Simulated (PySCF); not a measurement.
**UHF on Po⁺ (polonium, charge +1)**

Configuration: [Xe] 4f14 5d10 6s2 6p3, high-spin 4S determinant. Calculation: PySCF 2.14, in def2-SVP with the def2 core potential (60 electrons); scalar relativity through the core potential.

```
Total energy             : -236.453704 hartree
One-electron energy      : -404.9618 hartree
Hartree (Coulomb) energy : 185.5337 hartree
Exchange energy          : -17.0255 hartree
⟨S²⟩                     : 3.7542
⟨L²⟩                     : 0.000
Sum of ⟨r⟩               : 31.22 bohr
Sum of ⟨r²⟩              : 56.42 bohr²
Time after the integrals : 0.12 s of wall time on 1 thread of Neoverse-N1 (shared host)
```

| shell | electrons | mean orbital energy (eV) | rms radius, mean of both spins (bohr) |
| --- | --- | --- | --- |
| 5s α | 1 | -205.81 | 0.875 |
| 5s β | 1 | -205.19 | 0.875 |
| 5p α | 3 | -136.01 | 0.990 |
| 5p β | 3 | -135.50 | 0.990 |
| 5d α | 5 | -51.334 | 1.26 |
| 5d β | 5 | -50.738 | 1.26 |
| 6s α | 1 | -32.876 | 2.20 |
| 6s β | 1 | -26.424 | 2.20 |
| 6p α | 3 | -17.901 | 2.80 |

Energies and moments cover only the electrons outside the core potential. Spin-orbit coupling, which splits the p, d and f shells strongly at this Z, is absent. Spin-orbit coupling is strong in this species (close to jj coupling), so the high-spin LS determinant is a model state, not a physical level.
